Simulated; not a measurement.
Reactions of C₃H₇ClSi, SMILES `[SiH3]C=CCCl`.

Calculated with an electronic-structure code (gas phase, PBE0-D4/def2-TZVP geometries, no zero-point term in ΔE). CCSD(T)/CBS adds triple-zeta CCSD(T) − MP2 to the extrapolated MP2 energy (def2 sets, frozen cores). This one scheme is used for every species. Double bonds are as drawn, so ΔE can hold a change between cis and trans. Elements past krypton have def2 core potentials. For Ge, I, Se outer-core shells are correlated without core-valence functions, which leaves a few kJ/mol of doubt a bond. Scalar relativity is left out up to krypton. Each species was taken in one conformer, which may not be the lowest.

**Question.** Order these by ΔE at CCSD(T)/CBS, lowest first. (Best estimate.)
A. `[SiH3]/C=C\CCl` + `[OH][Ge][F]` → `[F][Ge][O][SiH3]` + `C=CCCl`
B. `[SiH3]/C=C\CCl` + CH₄ → `CC/C=C/[SiH3]` + HCl
C. `[SiH3]/C=C\CCl` + `[AlH2][SeH]` → `[AlH2][Se][SiH3]` + `C=CCCl`
D. `[SiH3]/C=C\CCl` + `C=C[SiH2]O` → `C=C[SiH2]O[SiH3]` + `C=CCCl`
E. `[SiH3]/C=C\CCl` + `CF` → `FCCCl` + `C=C[SiH3]`
F. `[SiH3]/C=C\CCl` + HI → `[SiH3]/C=C/I` + `CCl`
G. `[SiH3]/C=C\CCl` + `Cl[SiH2]I` → `ClC[SiH](Cl)I` + `C=C[SiH3]`

**Answer.** D (-111.1 kJ/mol), A (-101.6 kJ/mol), C (-70.8 kJ/mol), G (-31.5 kJ/mol), B (-21.5 kJ/mol), E (-5.8 kJ/mol), F (+4.0 kJ/mol).

Largest T1 diagnostic: 0.015, for `[OH][Ge][F]`.

Wall times of runs on species here (2 to 15 atoms): PBE0-D4/def2-TZVP relaxation (19 runs), 0.65 s to 1.7 min each; PBE0-D4/def2-TZVP vibrational analysis (16 runs), 1.5 s to 4 min each. They ran on 2 to 4 threads of various AMD EPYC, Arm Neoverse and Intel Xeon processors (where recorded). Some hosts were shared, and the program was a development build.
